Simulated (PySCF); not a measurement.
Gas-phase reaction: 5 CH3SiF3 = (CH3)3SiF + 3 F2 + 4 SiHF + CH2FCF3

Computed with PySCF and rigid-rotor harmonic-oscillator thermochemistry at 1 bar. † marks an energy on the PBE0/def2-TZVP geometry and frequencies; other levels use their own. 6-31G* has spherical d functions here. All species are closed-shell singlets. B3LYP is the form with VWN-RPA correlation. SiHF: computed as isolated molecules; such fragments, hydroxides, amides, oligomers or adducts are transient or little studied in the gas.

PBE/def2-TZVP† gives ΔH°(298 K) = 4000 kJ.

Question: What do HF/def2-TZVP†, B3LYP/6-31G*, PBE/def2-SVP give?

Answer: HF/def2-TZVP†: 4410 kJ; B3LYP/6-31G*: 4002 kJ; PBE/def2-SVP: 3799 kJ. For scale, ΔH°(298 K) is 4000 kJ at this level, 4197 kJ at ωB97M-V/def2-TZVP†, and runs from 3335 to 4439 kJ over the 18 levels computed.
